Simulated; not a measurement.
The same path of Cl3HHfO + H2 (8 atoms, charge 0, multiplicity 1) was run twice with different band settings. Lost on the way: H7–H8. Made: Hf1–H7, O2–H8.

Method: RKS PBE0-D4/def2-SVP.

Relaxed end points:

```xyz
8
Properties=species:S:1:pos:R:3
Hf -0.245 0.245 -0.064
O -0.436 0.230 1.814
H -0.545 0.240 2.764
Cl 2.023 0.424 -0.640
Cl -1.387 2.110 -0.903
Cl -1.184 -1.701 -0.978
H 1.574 -2.543 1.203
H 1.260 -2.273 1.842
```

```xyz
8
Properties=species:S:1:pos:R:3
Hf 0.388 -0.142 -0.124
O -0.410 -0.608 1.998
H -1.156 -1.223 2.053
Cl 1.631 -0.232 -2.099
Cl -0.074 2.134 0.207
Cl -1.365 -1.694 -0.584
H 1.823 -0.672 0.895
H 0.224 -0.830 2.692
```

Common settings: movable images 5; climbing image yes; spring 5.0 eV/Å²; optimiser quadratic models (default); force threshold 0.03 eV/Å; iteration limit 60; end points relaxed.

| run | start path |
| --- | --- |
| 1 | through a guess of the saddle point |
| 2 | straight line |

What does each run give, and how far can it be trusted?

Run 1: converged after 37 iterations, highest image 1.337 eV above the first end. Neighbouring images differ by up to 1.3 eV, so the band resolves the path poorly. A vibrational analysis at the climbing image gives one clearly imaginary mode, 1100i cm⁻¹: a first-order saddle point.
Run 2: converged after 28 iterations, highest image 1.337 eV above the first end. Neighbouring images differ by up to 1.3 eV, so the band resolves the path poorly. Another band between the same ends (5 images) ends at a top of the same energy, where a vibrational analysis finds 1 clearly imaginary mode.
The orbitals stay closed-shell, which can raise the energy where a bond breaks towards radicals; this wasn't checked here.

Wall times: PBE0-D4/def2-SVP relaxation (2 runs, 8 atoms), 32 to 36 s each; PBE0-D4/def2-SVP vibrational analysis, 78 s; PBE0-D4/def2-SVP path search (2 runs, 8 atoms), 5.6 to 7.2 min each. They ran on 2 threads of Intel Xeon 6975P-C (Granite Rapids). Launch command: `dft run input.yaml --threads 2 --pin off --max-ram 3072MiB --backend cpu --events-out ev --progress --plain --runs-dir out`. The times give a sense of scale, and aren't a controlled comparison. The hosts were shared, so the times are rough. The program was a development build.
